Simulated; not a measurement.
`F[SiH2]F` + `F[SiH](F)S` → `F[SiH2]S[SiH](F)F` + H–F at 298.15 K and 1 bar (ligand exchange at the Si–F bond).

Program: an electronic-structure code. Geometries: PBE0-D4/def2-TZVP. ΔE: electronic, gas phase. CCSD(T)/CBS adds triple-zeta CCSD(T) − MP2 to the extrapolated MP2 energy (def2 sets, frozen cores). This one scheme is used for every species. One conformer a species, not always the lowest.

```json
{"species": "`F[SiH2]F`", "CCSD(T)/CBS energy (Eh)": "-489.99391", "H − E (kJ/mol)": "72.2", "S (J/(mol·K))": "262.5"}
{"species": "`F[SiH](F)S`", "CCSD(T)/CBS energy (Eh)": "-887.80771", "H − E (kJ/mol)": "80.9", "S (J/(mol·K))": "314.2"}
{"species": "`F[SiH2]S[SiH](F)F`", "CCSD(T)/CBS energy (Eh)": "-1277.37540", "H − E (kJ/mol)": "124.2", "S (J/(mol·K))": "389.8"}
{"species": "H–F", "CCSD(T)/CBS energy (Eh)": "-100.39570", "H − E (kJ/mol)": "33.5", "S (J/(mol·K))": "173.6"}
```

H − E and S are ideal-gas, rigid-rotor, harmonic terms from PBE0-D4/def2-TZVP, for one conformer and one mirror image of each species. 1 Eh = 2625.50 kJ/mol, R = 8.31446 J/(mol·K).

By hand: ΔE, ΔH, ΔS and ΔG.

ΔE = (-1277.37540) + (-100.39570) − (-489.99391) − (-887.80771) = 0.03052 Eh = 80.1 kJ/mol. Δ(H − E) = 124.2 + 33.5 − 72.2 − 80.9 = 4.6, so ΔH = 84.7 kJ/mol. ΔS = 389.8 + 173.6 − 262.5 − 314.2 = -13.3 J/(mol·K). ΔG = 84.7 − 298.15 × (-13.3)/1000 = 88.7 kJ/mol.

By hand: the equilibrium constant, and the temperature at which ΔG would vanish if ΔH and ΔS stayed fixed.

log₁₀ K = −ΔG/(RT ln 10) = -15.5. ΔH and −TΔS have one sign here, so there is no such temperature.

The number of gas molecules stays the same, so ΔS is small and ΔH decides. A doubt of 5 kJ/mol in ΔE shifts log₁₀ K by 0.9 here. Other conformers and mirror images would add mixing entropy, several J/(mol·K) or more a flexible species. Modes under 60 cm⁻¹, often nearly free rotors, make the harmonic entropy too high. These are equilibria of isolated gas molecules and say nothing of rates. Largest T1 diagnostic: 0.012 (customary marks: 0.02 for closed shells, 0.045 for open ones).

Wall times of runs on species here (2 to 9 atoms): PBE0-D4/def2-TZVP relaxation (4 runs), 0.76 to 59 s each; PBE0-D4/def2-TZVP vibrational analysis (4 runs), 1.2 s to 2.4 min each. They ran on 2 to 4 threads of Arm Neoverse V2 (where recorded). Some hosts were shared, and the program was a development build.
